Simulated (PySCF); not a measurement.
Gas-phase reaction: 4 GeH2 + 4 C3H8 + C4H8 (1-butene) ⇌ 4 Ge(CH3)4

Energies from PySCF, thermal terms from the rigid-rotor harmonic-oscillator model, ideal gas at 1 bar. † marks an energy on the PBE0/def2-TZVP geometry and frequencies; other levels use their own. MP2 and CCSD(T) freeze the core. All species are closed-shell singlets. Ge: all electrons, no relativistic terms. GeH2: computed as isolated molecules; such fragments, hydroxides, amides, oligomers or adducts are transient or little studied in the gas. MP2 isn't extrapolated to the basis-set limit. CCSD(T) isn't extrapolated to the basis-set limit.

```csv
level,"ΔH°(298 K), kJ"
BLYP/def2-TZVP†,-813
CCSD(T)/def2-SVP†,?
HF/def2-TZVP†,?
MP2/def2-SVP†,-1009
PBE/def2-SVP,-922
PBE/def2-TZVP†,?
PBE0/def2-TZVP,-1027
r2SCAN/def2-TZVP†,?
ωB97M-V/def2-TZVP†,-1017
```

**Question.** What belongs in the gaps?

**Answer.** 
- CCSD(T)/def2-SVP†, ΔH°(298 K), kJ: -877
- HF/def2-TZVP†, ΔH°(298 K), kJ: -837
- PBE/def2-TZVP†, ΔH°(298 K), kJ: -978
- r2SCAN/def2-TZVP†, ΔH°(298 K), kJ: -1093
